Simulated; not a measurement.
The numbers below are computed, except where a source is named.
All-electron atom: Cf41+ in [Ar] 3d10 4s2 4p5 4d10 4f12 (not the ground configuration). Level of theory: scalar-relativistic Kohn-Sham, SCAN, spin-polarised, spherical densities, finite nucleus; open shells are filled with parallel spins first (spin-orbit coupling, left out, can overturn this in heavy ions); meta-GGA in the generalised Kohn-Sham scheme; Fermi nuclear charge, rms radius 5.84 fm (estimated from 0.836 A^(1/3) + 0.57 fm) (a radial shooting solver on a logarithmic mesh with Libxc functionals).

Local quantities along the radius. ELF = 1/(1 + alpha^2) is the electron localisation function; alpha = (tau - tau_W)/tau_unif compares the Pauli kinetic energy density with that of the uniform gas (summed over spins). tau is taken from the large components.

```
   r/bohr * ELF (the largest magnitude, 1, reaches the edge; | marks zero)
0.0005831 |                                                      *
0.0007532 |                                                      *
 0.000973 |                                                      *
 0.001257 |                                                      *
 0.001624 |                                                      *
 0.002097 |                                                      *
 0.002709 |                                                      *
   0.0035 |                                                      *
 0.004485 |                                                      *
 0.005793 |                                                     *
 0.007483 |                                                   *
 0.009666 |                                           *
  0.01249 |                             *
  0.01613 |                  *
  0.02083 |                    *
  0.02691 |                                *
  0.03477 |                                        *
  0.04491 |                                     *
  0.05801 |                       *
  0.07494 |                   *
   0.0968 |                                *
    0.125 |                                     *
   0.1615 |                      *
   0.2086 |                   *
   0.2674 |                                   *
   0.3454 |                                      *
   0.4461 |                         *
   0.5763 |    *
   0.7444 *
   0.9616 *
```

On this mesh the ELF has minima near r = 0.018, 0.066, 0.18 bohr, which separate the shells, and maxima near 0.040 (0.74), 0.13 (0.69), 0.30 (0.72).

Timing: the calculation behind this took 0.28 s (wall time) on one thread of Arm Neoverse N1. The host was shared with other jobs, which can slow a run.
